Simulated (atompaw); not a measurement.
# Logarithmic derivatives: Mn, PAW (atompaw)

```
Element                 : manganese (Mn)
Generator               : atompaw 4.2.0.5
Type                    : PAW
Functional              : PBE
Relativity              : scalar-relativistic
Frozen core             : [Ar]
Valence charge          : 7
Reference configuration : 3d5 4s1 4p0 (charge +1)
Partial waves           : 4s (bound): rc 2.55 bohr; 4s channel at -0.1 Ry: rc 2.55 bohr; 4p (bound, empty): rc 2.55 bohr; 4p channel at 0.35 Ry: rc 2.55 bohr; 3d (bound): rc 1.05 bohr; 3d channel at -0.55 Ry: rc 1.05 bohr
Local potential         : bessel scheme, radius 1.90 bohr
Core correction         : smooth core density matched at 1.70 bohr
Augmentation charge     : besselshape compensation charge, radius 1.85 bohr; PAW radius 2.55 bohr; waves and projectors: custom rrkj gramschmidtortho
```

The phase is arctan(r·u′/u) with u = r·R(r), unwrapped; energies in Ry, scanned from -3 to 5 Ry. A pole is an energy at which the radial function vanishes at the test radius. The pseudo phase is shifted by a multiple of π to meet the all-electron one at the reference energy, and phase errors are pseudo minus all-electron; the curves can meet again beyond the range given. Levels narrower than the energy grid can be missing from the lists of poles.

```json
{"channel": "s", "radius (bohr)": "2.56", "reference energy (Ry)": "-0.87", "poles, all-electron": "1.16", "poles, pseudo": "1.15, 4.48", "unbroken range about the reference energy with phases within 0.05 rad": "below 3.1", "phase error 1 Ry above the reference energy (rad)": "-0.000"}
{"channel": "p", "radius (bohr)": "2.56", "reference energy (Ry)": "-0.53", "poles, all-electron": "2.14", "poles, pseudo": "2.10", "unbroken range about the reference energy with phases within 0.05 rad": "below 3.4", "phase error 1 Ry above the reference energy (rad)": "-0.000"}
{"channel": "d", "radius (bohr)": "2.56", "reference energy (Ry)": "-1.10", "poles, all-electron": "-0.94, 3.79", "poles, pseudo": "-0.94, 3.84", "unbroken range about the reference energy with phases within 0.05 rad": "the whole range", "phase error 1 Ry above the reference energy (rad)": "+0.000"}
```

Phases in the p channel:

```csv
E (Ry),all-electron,pseudo
-3.00,1.305,1.301
-2.76,1.288,1.285
-2.52,1.268,1.266
-2.28,1.244,1.242
-2.04,1.214,1.213
-1.80,1.177,1.176
-1.56,1.127,1.127
-1.32,1.060,1.059
-1.08,0.961,0.961
-0.84,0.808,0.808
-0.60,0.552,0.552
-0.36,0.128,0.128
-0.12,-0.408,-0.408
0.12,-0.829,-0.829
0.36,-1.084,-1.084
0.60,-1.237,-1.238
0.84,-1.337,-1.337
1.08,-1.406,-1.407
1.32,-1.458,-1.459
1.56,-1.498,-1.500
1.80,-1.531,-1.534
2.04,-1.560,-1.564
2.28,-1.585,-1.591
2.52,-1.608,-1.617
2.76,-1.629,-1.644
3.00,-1.651,-1.673
3.24,-1.672,-1.706
3.48,-1.695,-1.749
3.72,-1.720,-1.812
3.96,-1.748,-1.920
4.20,-1.780,-2.169
4.44,-1.820,-3.017
4.68,-1.871,-4.090
4.92,-1.940,-4.415
```

Cost: the atompaw run behind this needed 2.8 s on one thread (processor not recorded).
